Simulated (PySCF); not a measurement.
NO₂, charge -1, singlet, at the geometry optimised at the base level (a state made from the parent by changing its charge), atoms displaced at random by about 0.05 Å a coordinate; HF/6-31G, frequencies in PySCF.

The PySCF input:
```python
from pyscf import gto, scf
from pyscf.hessian import thermo

mol = gto.M(
    atom='''
O     1.08090008   -0.25206159    0.00837542
N     0.02693226    0.49954092   -0.01851435
O    -1.07597011   -0.18261060   -0.02865627
''',
    basis='6-31g',
    charge=-1,
    verbose=3,
)

mf = scf.RHF(mol)
mf.kernel()
hess = mf.Hessian().kernel()
freq = thermo.harmonic_analysis(mf.mol, hess)
print('frequencies / cm-1', freq['freq_wavenumber'].round(1))
th = thermo.thermo(mf, freq['freq_au'], 298.15, 101325)
thermo.dump_thermo(mf.mol, th)
```

Output, abridged:

```
converged SCF energy = -203.961564613439
frequencies / cm-1 [ 826.2 1111.3 1275.8]
temperature 298.1500 [K]
pressure 101325.00 [Pa]
Rotational constants [GHz] 100.80955 13.56214 11.95395
Symmetry number 1
Zero-point energy (ZPE) 0.00732 [Eh]   19220.016 [J/mol]
                           tot       elec      trans        rot        vib
Entropy [J/mol/K]       243.485      0.000    156.497     85.830      1.158
Cv [J/mol/K]             29.292      0.000     12.472     12.472      4.348
Cp [J/mol/K]             37.606      0.000     20.786     12.472      4.348
Internal energy [J/mol]                      3718.434   3718.434  19501.911
Internal energy [Eh]   -203.95130  -203.96156
Enthalpy [J/mol]                             6197.391   3718.434  19501.911
Enthalpy [Eh]          -203.95036
Gibbs free energy [J/mol]                  -40462.132 -21871.928  19156.676
Gibbs free energy [Eh] -203.97801
```
